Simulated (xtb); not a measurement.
C$_{7}$H$_{7}$O, charge -1, singlet, geometry from GFN2-xTB of the parent state (a state made from the parent by changing its charge); GFN0-xTB (xtb).

The xtb input:
```
$ xtb mol.xyz --gfn 0 --chrg -1 --uhf 0 --json

# file mol.xyz
15

C     -2.77305369    -0.08930861     0.15777734
O     -1.73653823     0.61850538    -0.47369518
C     -0.45150274     0.26462858    -0.21128690
C      0.56983971     0.95387277    -0.82654777
C      1.89273125     0.71169442    -0.66007478
C      2.26777463    -0.32046935     0.20500191
C      1.28276819    -1.04249024     0.84701157
C     -0.06077755    -0.76540013     0.65151389
H     -3.69720812     0.36304611    -0.19889193
H     -2.72260331     0.00669117     1.24778244
H     -2.76288540    -1.15013472    -0.11501725
H      2.64320398     1.29210740    -1.17494675
H      3.31299291    -0.54068682     0.36104075
H      1.55711830    -1.84343879     1.51879527
H     -0.80499138    -1.35079208     1.17042731
```

It wrote (shortened):

```
   ID    Z sym.   atoms
    1    6 C      1, 3-8
    2    8 O      2
    3    1 H      9-15

           -------------------------------------------------
          |                Calculation Setup                |
           -------------------------------------------------

           -------------------------------------------------
          |                 G F N 0 - x T B                 |
           -------------------------------------------------

          ...................................................
          :                      SETUP                      :
          :.................................................:
          :  # basis functions                  46          :
          :  # atomic orbitals                  46          :
          :  # shells                           30          :
          :  # electrons                        42          :
          :  electronic temp.          300.0000000     K    :
          :  accuracy                    1.0000000          :
          :  -> integral cutoff          0.2500000E+02      :
          :  -> integral neglect         0.1000000E-07      :
          ...................................................

         :::::::::::::::::::::::::::::::::::::::::::::::::::::
         ::                     SUMMARY                     ::
         :::::::::::::::::::::::::::::::::::::::::::::::::::::
         :: total energy             -23.299888456959 Eh    ::
         :: gradient norm              0.115848441134 Eh/a0 ::
         :: HOMO-LUMO gap              2.904705608618 eV    ::
         ::.................................................::
         :: H0 energy                -22.452245496246 Eh    ::
         :: repulsion energy           0.356732097384 Eh    ::
         :: electrostat energy        -1.173421776115 Eh    ::
         :: -> Gsolv                   0.000000000000 Eh    ::
         ::    -> Gsasa                0.000000000000 Eh    ::
         ::    -> Gshift               0.000000000000 Eh    ::
         :: dispersion energy         -0.005889800128 Eh    ::
         :: short-range corr.         -0.025063481854 Eh    ::
         :: add. restraining           0.000000000000 Eh    ::
         :: total charge              -1.000000000000 e     ::
         :::::::::::::::::::::::::::::::::::::::::::::::::::::

           -------------------------------------------------
          |                Property Printout                |
[...]
     8   6 C        2.930    -0.221    35.718     9.770
     9   1 H        0.925    -0.012     3.272     2.829
    10   1 H        0.924    -0.008     3.192     2.794
    11   1 H        0.924    -0.008     3.192     2.794
    12   1 H        0.926    -0.001     3.083     2.746
    13   1 H        0.926     0.002     3.018     2.717
    14   1 H        0.926     0.005     2.968     2.694
    15   1 H        0.926     0.045     2.380     2.412

 Mol. C6AA /au·bohr⁶  :       3119.112857
 Mol. C8AA /au·bohr⁸  :      74634.183332
 Mol. α(0) /au        :         88.222532

Wiberg/Mayer (AO) data.
largest (>0.10) Wiberg bond orders for each atom

 ---------------------------------------------------------------------------
     #   Z sym  total        # sym  WBO       # sym  WBO       # sym  WBO
 ---------------------------------------------------------------------------
     1   6 C    3.951 --     2 O    0.991     9 H    0.981    11 H    0.978
                            10 H    0.978
     2   8 O    2.354 --     3 C    1.115     1 C    0.991
     3   6 C    3.951 --     4 C    1.355     8 C    1.338     2 O    1.115
     4   6 C    3.119 --     5 C    1.501     3 C    1.355
     5   6 C    3.988 --     4 C    1.501     6 C    1.381    12 H    0.966
                             8 C    0.103
     6   6 C    3.982 --     7 C    1.451     5 C    1.381    13 H    0.972
     7   6 C    3.988 --     6 C    1.451     8 C    1.442    14 H    0.972
     8   6 C    3.980 --     7 C    1.442     3 C    1.338    15 H    0.969
                             5 C    0.103
     9   1 H    1.004 --     1 C    0.981
    10   1 H    0.986 --     1 C    0.978
    11   1 H    0.986 --     1 C    0.978
    12   1 H    0.998 --     5 C    0.966
    13   1 H    0.984 --     6 C    0.972
    14   1 H    0.984 --     7 C    0.972
    15   1 H    0.977 --     8 C    0.969
 ---------------------------------------------------------------------------

Topologies differ in total number of bonds
Writing topology from bond orders to xtbtopo.mol

 dipole moment from electron density (au)
     X       Y       Z
  -1.8898  -2.0711   1.8139  total (Debye):    8.488

           -------------------------------------------------
          | TOTAL ENERGY              -23.299888456959 Eh   |
          | GRADIENT NORM               0.115848441134 Eh/α |
          | HOMO-LUMO GAP               2.904705608618 eV   |
           -------------------------------------------------

normal termination of xtb
```
